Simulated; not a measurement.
Values are calculated unless marked as measured or tabulated.
Problem. Species: the radon ion Rn4+. Configuration: [Hg] 6d2 (not the ground configuration). Level of theory: Dirac Kohn-Sham, PBE, spin-unpolarised, spherical densities, finite nucleus; open shells are shared between the two j in proportion to 2j + 1; Fermi nuclear charge, rms radius 5.6915 fm (a radial shooting solver on a logarithmic mesh with Libxc functionals). Some entries of the table are withheld. Estimate them.

| orbital | occ. | eigenvalue (eV) | r(max) (bohr) | <r^2> (bohr^2) |
|---|---|---|---|---|
| 1s1/2 | 2 | -98405.71 | 0.009126 | 0.0003154 |
| 2s1/2 | 2 | -17943.97 | 0.05366 | 0.004698 |
| 2p1/2 | 2 | -17276.06 | 0.03889 | 0.003278 |
| 2p3/2 | 4 | -14525.54 | 0.04708 | 0.004452 |
| 3s1/2 | 2 | -4437.456 | 0.1511 | 0.03039 |
| 3p1/2 | 2 | -4132.170 | 0.1403 | 0.02747 |
| 3p3/2 | 4 | -3510.090 | 0.1568 | 0.03371 |
| 3d3/2 | 4 | -3010.919 | 0.1212 | 0.02553 |
| 3d5/2 | 6 | -2880.663 | 0.1257 | 0.02721 |
| 4s1/2 | 2 | -1095.292 | 0.3380 | 0.1436 |
| 4p1/2 | 2 | -960.2956 | (1) | 0.1446 |
| 4p3/2 | 4 | -803.9159 | (2) | 0.1741 |
| 4d3/2 | 4 | -584.5738 | 0.3569 | (3) |
| 4d5/2 | 6 | -555.4301 | 0.3666 | (4) |
| 4f5/2 | 6 | -269.1495 | 0.3186 | 0.1935 |
| 4f7/2 | 8 | -262.1035 | 0.3230 | 0.1990 |
| 5s1/2 | 2 | -249.6367 | 0.7208 | 0.6620 |
| 5p1/2 | 2 | -200.6255 | 0.7489 | 0.7382 |
| 5p3/2 | 4 | -167.8374 | 0.8224 | 0.8959 |
| 5d3/2 | 4 | -97.0715 | 0.9183 | 1.238 |
| 5d5/2 | 6 | -92.5351 | 0.9445 | 1.313 |
| 6s1/2 | 2 | -65.5201 | 1.588 | (5) |
| 6p1/2 | 0 | -51.9844 | 1.750 | (6) |
| 6p3/2 | 0 | -46.3775 | 1.929 | (7) |
| 6d3/2 | 0.8 | -29.5146 | 2.486 | (8) |
| 6d5/2 | 1.2 | -28.8650 | 2.547 | (9) |
| 7s1/2 | 0 | -27.4270 | 3.331 | 13.13 |

Solution. 
(1) 4p1/2 r(max) (bohr): 0.3347
(2) 4p3/2 r(max) (bohr): 0.3674
(3) 4d3/2 <r^2> (bohr^2): 0.1776
(4) 4d5/2 <r^2> (bohr^2): 0.1874
(5) 6s1/2 <r^2> (bohr^2): 3.301
(6) 6p1/2 <r^2> (bohr^2): 4.112
(7) 6p3/2 <r^2> (bohr^2): 4.936
(8) 6d3/2 <r^2> (bohr^2): 8.296
(9) 6d5/2 <r^2> (bohr^2): 8.658

Run time: the calculation behind this needed 0.17 s of wall time on one thread (processor not recorded).
